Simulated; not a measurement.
Reaction (germylene formation by 1,1-elimination): `C[CH](Cl)[GeH3]` → `CCCl` + `[GeH2]`

Calculated with an electronic-structure code (gas phase, PBE0-D4/def2-TZVP geometries, no zero-point term in ΔE). CBS: MP2 limit from def2 TZ/QZ plus the TZ coupled-cluster correction, frozen cores. DFT in def2-TZVPP. B3LYP here is the variant with VWN-RPA as its local correlation; programs differ in this. For Ge outer-core shells are correlated without core-valence functions, which leaves a few kJ/mol of doubt a bond. Scalar relativity is left out up to krypton.

(1) Is it downhill or uphill in electronic energy at CCSD(T)/CBS, and by how much? (Estimate.)

(2) What do these levels give: PBE-D4, r2SCAN-D4, B3LYP-D4, ωB97X-V, B3LYP, CCSD(T)/def2-TZVPP? (Estimate.)

Largest T1 diagnostic among the species: 0.012.

## Answers

(1) The program gave: Uphill: ΔE = +149.5 kJ/mol.

(2) The program gave: PBE-D4 142.9, r2SCAN-D4 157.0, B3LYP-D4 127.5, ωB97X-V 149.8, B3LYP 111.4, CCSD(T)/def2-TZVPP 152.0 kJ/mol.

In def2-TZVPP, CCSD(T) changes the Hartree–Fock value by +45.5 kJ/mol (the triples alone add +7.1 kJ/mol) and MP2 changes it by +63.9 kJ/mol. The D4 term adds +16.1 kJ/mol with B3LYP and +8.7 kJ/mol with PBE0; it sums over pairs of atoms, weighted by their polarisabilities, and B3LYP, whose exchange is more repulsive, gets the larger term. From PBE to PBE0 (25 % exact exchange), in def2-TZVPP and without D4, ΔE moves by +8.6 kJ/mol.

Wall-clock times of runs on species here (3 to 11 atoms): PBE-D4/def2-TZVPP single point (3 runs), 0.6 to 2.3 s each on 2 to 4 threads; PBE0-D4/def2-TZVP vibrational analysis (2 runs), 3 to 66 s each on 2 threads. They ran on Arm Neoverse V1 or Arm Neoverse V2 (where recorded). Some hosts were shared, and the program was a development build.
